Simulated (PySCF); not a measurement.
PySCF input:

```python
from pyscf import gto, scf, dft

mol = gto.M(
    atom='''
    Ga    0.45287294    0.06708787    0.00156405
    F    -0.93575684    0.95768398   -0.92251870
    F    -0.62413884   -1.18876443    0.91713142
    ''',
    basis='def2-tzvpd',
    charge=-1,
    spin=0,
    verbose=4,
)

mf = dft.RKS(mol, xc='tpssh').density_fit(auxbasis='def2-universal-jkfit')
mf.grids.level = 3
mf.conv_tol = 1e-9
mf.max_cycle = 100
mf.max_memory = 1500
mf.kernel()
if not mf.converged:
    mf = mf.newton()
    mf.kernel(mf.make_rdm1())
mf.analyze()
```

Predict the final energy.

-2124.74893 Eh (TPSSh/def2-TZVPD).
